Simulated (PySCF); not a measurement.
CH4N, charge -1, singlet, at a GFN2-xTB geometry (a state made from the parent by changing its charge); CCSD/6-31G (PySCF).

This input is right and runs as meant.

Input for PySCF:
```python
from pyscf import gto, scf, cc

mol = gto.Mole()
mol.atom = '''
    C    -0.550091    0.137631    0.116936
    N     0.705914   -0.290934   -0.231033
    H    -0.839224    0.171356    1.261819
    H    -1.307578   -0.532881   -0.331230
    H    -0.891479    1.218334   -0.216274
    H     1.397430    0.353939    0.201303
'''
mol.basis = '6-31g'
mol.charge = -1
mol.spin = 0
mol.verbose = 4
mol.build()

mf = scf.RHF(mol)
mf.kernel()

mycc = cc.CCSD(mf)
mycc.kernel()
print('E(CCSD) = %.10f' % mycc.e_tot)
```

It converges to -94.70155 Eh.

Edit:
```diff
 mf = scf.RHF(mol)
-mf.kernel()
```

Question: What happens when this is run?

Answer: The SCF wasn't run ahead of the correlated step. The program accepts it and gives the same energy as the correct input, -94.70155 Eh, so here the slip does no harm.

Edit:
```diff
 mol.basis = '6-31g'
-mol.charge = -1
+mol.charge = 0
 mol.spin = 0
```

Question: What does the program do after this edit?

Answer: The charge was typed as 0. The program stops before any SCF cycle: `RuntimeError: Electron number 17 and spin 0 are not consistent`.

Edit:
```diff
 mf = scf.RHF(mol)
+mf.max_cycle = 2
 mf.kernel()
```

Question: What does the program do after this edit?

Answer: max_cycle is too small for the SCF. The SCF doesn't converge (`SCF not converged.`), but the job doesn't stop: CCSD runs on the unconverged orbitals, converges, and gives -94.70168 Eh against -94.70155 Eh for the correct input.

Edit:
```diff
 mol.atom = '''
-    C    -0.550091    0.137631    0.116936
-    N     0.705914   -0.290934   -0.231033
-    H    -0.839224    0.171356    1.261819
-    H    -1.307578   -0.532881   -0.331230
-    H    -0.891479    1.218334   -0.216274
-    H     1.397430    0.353939    0.201303
+C    -1.03952224    0.26008575    0.22097684
+N     1.33398439   -0.54978516   -0.43658995
+H    -1.58590308    0.32381508    2.38449220
+H    -2.47096470   -1.00699943   -0.62593311
+H    -1.68465032    2.30231780   -0.40869785
+H     2.64076072    0.66884827    0.38040744
 '''
```

Question: Predict the outcome of the edited job.

Answer: Coordinates in bohr were typed where the program reads ångström. The run ends without an error, but with the wrong result: -94.16674 Eh against -94.70155 Eh for the correct input (335.6 kcal/mol). Signs: nuclear repulsion 19.21 Eh in place of 36.31 Eh.
